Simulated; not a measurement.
Reactions of BH3Te (`B[TeH]`).

Gas-phase electronic energies from the program, PBE0-D4/def2-TZVP geometries. CCSD(T)/CBS is the MP2 limit (def2-TZVPP, def2-QZVPP) plus CCSD(T) − MP2 in def2-TZVPP, frozen cores. This one scheme is used for every species. Double bonds are as drawn, so ΔE can hold a change between cis and trans. DFT in def2-TZVPP. def2 core potentials past Kr. For In, Se, Sn, Te outer-core shells are correlated without core-valence functions, which leaves a few kJ/mol of doubt a bond. Scalar relativity is left out up to krypton. Each species was taken in one conformer, which may not be the lowest.

```tsv
reaction	r2SCAN-D4 (kJ/mol)	MP2/CBS(def2) (kJ/mol)	CCSD(T)/CBS(def2) (kJ/mol)
`B[TeH]` + `[AlH2][CH2][InH2]` → `[InH2][BH][TeH]` + `[CH3][AlH2]`	-4	3	-1
`B[TeH]` + `F[C@H](Cl)[Si@@H]1CO1` → `B[SiH]1CO1` + `FC(Cl)[TeH]`	120	128	123
`B[TeH]` + `N=C([SiH3])S[SiH3]` → `BSC(=N)[SiH3]` + `[SiH3][TeH]`	-27	-28	-28
`B[TeH]` + `C[SiH2]F` → `F[SiH2]C[TeH]` + BH₃	133	117	119
`B[TeH]` + `C=N[SiH2]NC` → `C=N[SiH2][TeH]` + `BNC`	-93	-92	-89
`B[TeH]` + `C[SeH]` → `B[Se]C` + H₂Te	-23	-20	-21
`B[TeH]` + `[NH2][SnH2][SiH2]O` → `[BH2][SnH2][NH2]` + `O[SiH2][TeH]`	66	57	57
`B[TeH]` + `C/C=C(\F)[SeH]` → `F/C([SeH])=C\[TeH]` + `BC`	76	70	75
`B[TeH]` + `[AlH2][CH2][SiH3]` → `[SiH3][CH2][AlH][TeH]` + BH₃	-41	-53	-48
`B[TeH]` + `CN[SiH2]Cl` → `BN(C)[SiH2]Cl` + H₂Te	-57	-56	-58
```

Largest T1 diagnostic: 0.018, for `B[SiH]1CO1`.

Wall times of runs on species here (3 to 13 atoms): PBE0-D4/def2-TZVPP single point (29 runs), 0.25 to 5 s each; PBE0-D4/def2-TZVP vibrational analysis (21 runs), 1.5 s to 4.3 min each. They ran on 2 to 4 threads of various AMD EPYC, Arm Neoverse and Intel Xeon processors (where recorded). Some hosts were shared, and the program was a development build.
